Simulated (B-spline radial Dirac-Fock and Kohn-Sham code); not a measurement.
# How the binding energies of Db⁷⁰⁺ add up

System: dubnium as Db⁷⁰⁺, configuration [Ar] 3d10 4s2 4p5 (predicted ground configuration); nuclear rms radius 5.9599 fm (A = 268).

Input file task.json (cfg lists n, l and occupation; rrms is the nuclear radius in fm):

```json
{"items": [{
  "Z": 105,
  "q": 70,
  "cfg": [[1, 0, 2], [2, 0, 2], [2, 1, 6], [3, 0, 2], [3, 1, 6], [3, 2, 10], [4, 0, 2], [4, 1, 5]],
  "A": 268,
  "rrms": 5.9599,
  "do": ["binding"]
}]}
```

Command: `python xray_run.py task.json out`

Level of theory: Dirac-Fock ΔSCF + Breit + QED; a radial B-spline solver. No correlation. Energies are counted from the vacuum level. Subshells whose hole state is unreliable or did not converge are left out.

All terms are in eV, carry their sign (relaxation lowers the binding energy) and add up to the binding energy; ⟨r⟩ is the mean radius of the orbital in the initial state.

| subshell | −ε (Koopmans) | relaxation | Breit | QED | binding energy | ⟨r⟩ (bohr) |
| --- | --- | --- | --- | --- | --- | --- |
| 1s | 166677.0 | -72.73 | -775.19 | -414.48 | 165414.6 | 0.011 |
| 2s | 36738.3 | -27.11 | -105.87 | -75.53 | 36529.8 | 0.045 |
| 2p1/2 | 35744.2 | -33.51 | -173.43 | -11.90 | 35525.3 | 0.036 |
| 3s | 12934.9 | -5.95 | -24.49 | -18.09 | 12886.4 | 0.118 |
| 3p1/2 | 12489.8 | -7.11 | -39.32 | -3.46 | 12439.9 | 0.110 |
| 3d3/2 | 9940.5 | -6.99 | -16.91 | 0.97 | 9917.6 | 0.111 |
| 3d5/2 | 9589.8 | -6.17 | -11.60 | 0.18 | 9572.2 | 0.117 |
| 4s | 6223.9 | -0.76 | -8.42 | -6.11 | 6208.7 | 0.236 |
| 4p | 5580.0 | -0.73 | -8.32 | -1.19 | 5569.7 | 0.259 |

For the deepest level, K (1s), the Breit terms make up -0.469 % of the binding energy, QED -0.251 % and orbital relaxation -0.044 %.

Spin-orbit splittings: 3d 345.4 eV.

Going to the tabulated ground configuration of the next ion removes an electron from N2,3 (4p), computed at 5569.7 eV. NIST lists 5350 ± 60 eV as the ionisation energy of this species (theoretical), -219.74 eV from the computed value. Where a p, d or f shell is open in either ion the computed value averages over both j values and all terms, while the table refers to the lowest levels; that difference holds spin-orbit splitting (largest in heavy or highly charged ions), term energies where several electrons share open shells, and correlation, and it can reach 10 % or more.
